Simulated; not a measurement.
`C=N[SiH](N)Cl` + CH₄ → `C=N[SiH](C)Cl` + NH₃  (formal exchange of groups at the Si–N bond)

Isolated molecules relaxed with PBE0-D4/def2-TZVP; ΔE leaves out vibrations. CBS: MP2 limit from def2 TZ/QZ plus the TZ coupled-cluster correction, frozen cores. This one scheme is used for every species. DFT in def2-TZVPP. B3LYP here is the variant with VWN-RPA as its local correlation; programs differ in this. One conformer a species, not always the lowest.

```
          level  ΔE (eV)
      r2SCAN-D4     0.60
       B3LYP-D4     0.62
        ωB97X-V     0.59
           PBE0     0.56
 MP2/def2-TZVPP     0.61
CCSD/def2-TZVPP     0.60
  HF/def2-QZVPP     0.70
 CCSD/CBS(def2)     0.60
```

Task: What does CCSD(T)/CBS give? (An estimate is asked.)

Result: Computed: +0.59 eV. The listed levels differ from it by 0.01, 0.03, 0.00, -0.03, 0.02, 0.01, 0.11, 0.01 eV.

Largest T1 diagnostic among the species: 0.011.

In def2-TZVPP, CCSD(T) changes the Hartree–Fock value by −0.11 eV (the triples alone add −0.01 eV) and MP2 changes it by −0.09 eV.

CCSD(T)/CBS has its own doubt, a few kJ/mol and more with outer-core shells, so smaller differences from it don't rank the levels.

Wall times of runs on species here (4 to 11 atoms): PBE0-D4/def2-TZVPP single point (4 runs), 0.25 to 2.9 s each; CCSD(T)/def2-TZVPP single point (4 runs), 0.55 s to 2.4 min each. They ran on 2 to 4 threads of AMD EPYC 7R13 or Arm Neoverse V2 (where recorded). Some hosts were shared, so the times are rough. The program was a development build.
